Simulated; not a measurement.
Saddle point of CH$_{8}$AlNO, singlet (AlH₃O ([OH][AlH2]) + CH₅N ([CH3][NH2]) → CH₆AlN ([CH3][NH][AlH2]) + H₂O (still joined by a long Al–O bond); bonds formed: O2–H5; dative contacts that become bonds: Al1–N6; bonds broken: H5–N6; bonds weakened to dative contacts: Al1–O2), PBE0-D4/def2-TZVP structure:

```xyz
12
angstrom
Al -1.2606 -0.6000 0.2268
O 0.1195 -1.4352 1.3123
H -1.5151 -1.4841 -1.0656
H -2.4148 -0.1489 1.2288
H 0.5515 -0.4821 1.0185
N 0.1453 0.6539 0.0680
C 0.9271 0.8401 -1.1467
H 0.0094 -1.5122 2.2635
H 0.0096 1.5391 0.5396
H 0.4433 1.5106 -1.8656
H 1.0614 -0.1220 -1.6464
H 1.9234 1.2408 -0.9333
```

Energies are electronic, without zero-point energy. Barriers and step energies count from the start structure reached by relaxing down the imaginary mode; all methods use the PBE0-D4 structures, on which another method's saddle can fall below an end. Basis: def2-TZVPP, with def2-QZVPP for the basis limit; cores frozen in the correlated methods. B3LYP uses VWN-RPA correlation. Extrapolation: Hartree–Fock as exp(−7.88 √X), correlation as X^−2.97.

```json
{"method": "SPW92", "barrier (kcal/mol)": "17.70", "step energy (kcal/mol)": "19.85"}
{"method": "PBE-D4", "barrier (kcal/mol)": "21.24", "step energy (kcal/mol)": "21.44"}
{"method": "BLYP-D4", "barrier (kcal/mol)": "23.46", "step energy (kcal/mol)": "22.78"}
{"method": "r2SCAN-D4", "barrier (kcal/mol)": "?", "step energy (kcal/mol)": "23.67"}
{"method": "B97M-V", "barrier (kcal/mol)": "26.88", "step energy (kcal/mol)": "24.41"}
{"method": "PBE0-D4", "barrier (kcal/mol)": "23.76", "step energy (kcal/mol)": "23.05"}
{"method": "B3LYP-D4", "barrier (kcal/mol)": "25.27", "step energy (kcal/mol)": "23.97"}
{"method": "r2SCAN0-D4", "barrier (kcal/mol)": "?", "step energy (kcal/mol)": "24.44"}
{"method": "BHLYP-D4", "barrier (kcal/mol)": "28.33", "step energy (kcal/mol)": "25.78"}
{"method": "CAM-B3LYP-D4", "barrier (kcal/mol)": "25.78", "step energy (kcal/mol)": "24.50"}
{"method": "wB97X-V", "barrier (kcal/mol)": "26.03", "step energy (kcal/mol)": "24.47"}
{"method": "wB97M-V", "barrier (kcal/mol)": "25.57", "step energy (kcal/mol)": "23.66"}
{"method": "B2PLYP", "barrier (kcal/mol)": "25.85", "step energy (kcal/mol)": "24.33"}
{"method": "PBE-QIDH", "barrier (kcal/mol)": "25.50", "step energy (kcal/mol)": "24.21"}
{"method": "RPA on PBE", "barrier (kcal/mol)": "?", "step energy (kcal/mol)": "24.16"}
{"method": "HF", "barrier (kcal/mol)": "34.27", "step energy (kcal/mol)": "28.53"}
{"method": "MP2", "barrier (kcal/mol)": "25.38", "step energy (kcal/mol)": "24.26"}
{"method": "CCSD", "barrier (kcal/mol)": "27.61", "step energy (kcal/mol)": "25.14"}
{"method": "CCSD(T)", "barrier (kcal/mol)": "26.15", "step energy (kcal/mol)": "24.31"}
```

Fill in the withheld barriers. (Judge from chemistry; the value comes from the calculation.)

Computed: r2SCAN-D4 23.85; r2SCAN0-D4 25.38; RPA on PBE 25.74 kcal/mol. Each is the energy of the saddle less that of the start structure, by the same method.

For comparison, the barrier by CCSD(T) at an estimated basis limit (MP2 extrapolated from triple and quadruple zeta, plus CCSD(T) − MP2 in triple zeta) is 26.55 kcal/mol.

No T1 diagnostic of these runs exceeds 0.011.

Labels in which every atom is bracketed show which atoms are joined, not bond orders.

For scale, one of the runs: CCSD(T)/def2-TZVPP, 247 basis functions, launched by `dft run in.yaml --threads 4 --pin off --events-out ev --progress --plain --max-ram 9574MiB`. Hardware: 4 CPU threads of an Intel Xeon, shared host. Wall time 2.6 min; peak host memory 5.1 GiB.
